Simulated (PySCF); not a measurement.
Level of theory: B3LYP-D3(BJ)/def2-TZVP // BP86-D3(BJ)/def2-SVP (PySCF). All species are isolated molecules in the gas phase. One relaxed conformer stands for a flexible species; it need not be the lowest. B3LYP has the VWN-RPA correlation part, as in Gaussian. 

Reference species: [Ti(CH3)4] (neutral, multiplicity 1).

```json
{
 "coordination_number": "4",
 "LUMO": "-1.66 eV"
}
```

Changed species: [Ti(CH3)2(SH)2] (2 of 4 CH3 replaced by SH; the reference has 0 of 4 CH3 replaced by SH).

Question: Give the shifts of the coordination number and LUMO.

Answer: the coordination number hardly moves; the LUMO falls by 0.85 eV, to -2.51 eV.
